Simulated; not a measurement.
`N[SiH2]C(O)F` + `CCO` → `CCO[SiH2]N` + `OCF`  (ligand exchange at the Si–C bond)

Isolated molecules relaxed with PBE0-D4/def2-TZVP; ΔE leaves out vibrations. CCSD(T)/CBS is the MP2 limit (def2-TZVPP, def2-QZVPP) plus CCSD(T) − MP2 in def2-TZVPP, frozen cores. DFT in def2-TZVPP. B3LYP here is the variant with VWN-RPA as its local correlation; programs differ in this. One conformer a species, not always the lowest.

```json
{"level": "PBE-D4", "ΔE (kJ/mol)": "-110.5", "difference from CCSD(T)/CBS": "19.4"}
{"level": "r2SCAN-D4", "ΔE (kJ/mol)": "-124.5", "difference from CCSD(T)/CBS": "5.4"}
{"level": "PBE0-D4", "ΔE (kJ/mol)": "-120.0", "difference from CCSD(T)/CBS": "9.9"}
{"level": "B3LYP-D4", "ΔE (kJ/mol)": "-128.3", "difference from CCSD(T)/CBS": "1.6"}
{"level": "ωB97X-V", "ΔE (kJ/mol)": "-126.1", "difference from CCSD(T)/CBS": "3.8"}
{"level": "ωB97M-V", "ΔE (kJ/mol)": "-125.6", "difference from CCSD(T)/CBS": "4.3"}
{"level": "B2PLYP", "ΔE (kJ/mol)": "-132.7", "difference from CCSD(T)/CBS": "-2.8"}
{"level": "PBE", "ΔE (kJ/mol)": "-110.8", "difference from CCSD(T)/CBS": "19.1"}
{"level": "r2SCAN", "ΔE (kJ/mol)": "-124.2", "difference from CCSD(T)/CBS": "5.7"}
{"level": "PBE0", "ΔE (kJ/mol)": "-120.2", "difference from CCSD(T)/CBS": "9.7"}
{"level": "B3LYP", "ΔE (kJ/mol)": "-129.2", "difference from CCSD(T)/CBS": "0.7"}
{"level": "HF/def2-TZVPP", "ΔE (kJ/mol)": "-155.7", "difference from CCSD(T)/CBS": "-25.8"}
{"level": "MP2/def2-TZVPP", "ΔE (kJ/mol)": "-135.6", "difference from CCSD(T)/CBS": "-5.7"}
{"level": "SCS-MP2/def2-TZVPP", "ΔE (kJ/mol)": "-138.1", "difference from CCSD(T)/CBS": "-8.2"}
{"level": "CCSD/def2-TZVPP", "ΔE (kJ/mol)": "-134.6", "difference from CCSD(T)/CBS": "-4.7"}
{"level": "CCSD(T)/def2-TZVPP", "ΔE (kJ/mol)": "-130.9", "difference from CCSD(T)/CBS": "-1.0"}
{"level": "HF/def2-QZVPP", "ΔE (kJ/mol)": "-157.5", "difference from CCSD(T)/CBS": "-27.6"}
{"level": "MP2/def2-QZVPP", "ΔE (kJ/mol)": "-135.7", "difference from CCSD(T)/CBS": "-5.8"}
{"level": "SCS-MP2/def2-QZVPP", "ΔE (kJ/mol)": "-138.1", "difference from CCSD(T)/CBS": "-8.2"}
{"level": "HF/CBS(def2)", "ΔE (kJ/mol)": "-157.7", "difference from CCSD(T)/CBS": "-27.8"}
{"level": "MP2/CBS(def2)", "ΔE (kJ/mol)": "-134.7", "difference from CCSD(T)/CBS": "-4.8"}
{"level": "CCSD/CBS(def2)", "ΔE (kJ/mol)": "-133.7", "difference from CCSD(T)/CBS": "-3.8"}
{"level": "CCSD(T)/CBS", "ΔE (kJ/mol)": "-129.9", "difference from CCSD(T)/CBS": "0"}
```

Largest T1 diagnostic among the species: 0.012.

In def2-TZVPP, CCSD(T) changes the Hartree–Fock value by +24.8 kJ/mol (the triples alone add +3.8 kJ/mol) and MP2 changes it by +20.1 kJ/mol. From PBE to PBE0 (25 % exact exchange), in def2-TZVPP and without D4, ΔE moves by −9.3 kJ/mol.

CCSD(T)/CBS has its own doubt, a few kJ/mol and more with outer-core shells, so smaller differences from it don't rank the levels.

Wall-clock times of runs on species here (6 to 14 atoms): PBE-D4/def2-TZVPP single point (4 runs), 0.85 to 3.5 s each on 2 to 4 threads; B3LYP-D4/def2-TZVPP single point (4 runs), 1.1 to 7 s each on 2 to 4 threads; B97M-V/def2-TZVPP single point (2 runs), 2.7 to 5.5 s each on 2 threads; wB97M-V/def2-TZVPP single point (4 runs), 3.1 to 16 s each on 2 to 4 threads; PBE0-D4/def2-TZVP relaxation (4 runs), 6.5 to 72 s each on 2 to 4 threads; CCSD(T)/def2-TZVPP single point (4 runs), 7.5 s to 6.5 min each on 2 to 4 threads. They ran on Arm Neoverse V1 or Arm Neoverse V2 (where recorded). Some hosts were shared with other jobs. The program was a development build.
